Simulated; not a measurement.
Reactions of `[CH3][Ti]([OH])([OH])[F]`.

Calculated with an electronic-structure code (gas phase, PBE0-D4/def2-TZVP geometries, no zero-point term in ΔE). CCSD(T)/CBS is the MP2 limit (def2-TZVPP, def2-QZVPP) plus CCSD(T) − MP2 in def2-TZVPP, frozen cores. This one scheme is used for every species. Functionals use def2-TZVPP. For Ti outer-core shells are correlated without core-valence functions, which leaves a few kJ/mol of doubt a bond. Scalar relativity is left out up to krypton. One conformer a species, not always the lowest.

```
                                                            reaction  revPBE-D4 (kJ/mol)  CCSD(T)/def2-SVP (kJ/mol)  MP2/CBS(def2) (kJ/mol)
   `[CH3][Ti]([OH])([OH])[F]` + H–F → `[OH][Ti]([OH])([F])[F]` + CH₄                -203                       -220                    -182
  `[CH3][Ti]([OH])([OH])[F]` + HCl → `[OH][Ti]([OH])([F])[Cl]` + CH₄                -186                       -191                    -182
  `[CH3][Ti]([OH])([OH])[F]` + H₂O → `[OH][Ti]([OH])([OH])[F]` + CH₄                -153                       -170                    -142
`[CH3][Ti]([OH])([OH])[F]` + H₂O → `[CH3][Ti]([OH])([OH])[OH]` + H–F                  57                         55                      46
`[CH3][Ti]([OH])([OH])[F]` + NH₃ → `[CH3][Ti]([NH2])([OH])[F]` + H₂O                  57                         67                      53
 `[CH3][Ti]([OH])([OH])[F]` + NH₃ → `[NH2][Ti]([OH])([OH])[F]` + CH₄                 -96                       -104                     -90
```

Q: Give the CCSD(T)/CBS values in the same order. (Best estimate.)

A: the program gave: -183, -175, -140, 49, 54, -88 kJ/mol.

Largest T1 diagnostic: 0.024, for `[OH][Ti]([OH])([F])[Cl]`.

Wall times of runs on species here (2 to 11 atoms): CCSD(T)/def2-QZVPP single point (5 runs), 0.75 to 10 s each on 2 threads; PBE0-D4/def2-TZVP vibrational analysis (12 runs), 0.8 s to 2.8 min each on 2 to 4 threads, plus one NVIDIA H100 GPU for 2 of the runs. They ran on various AMD EPYC and Arm Neoverse processors (where recorded). Some hosts and some GPUs were shared, and the program was a development build.
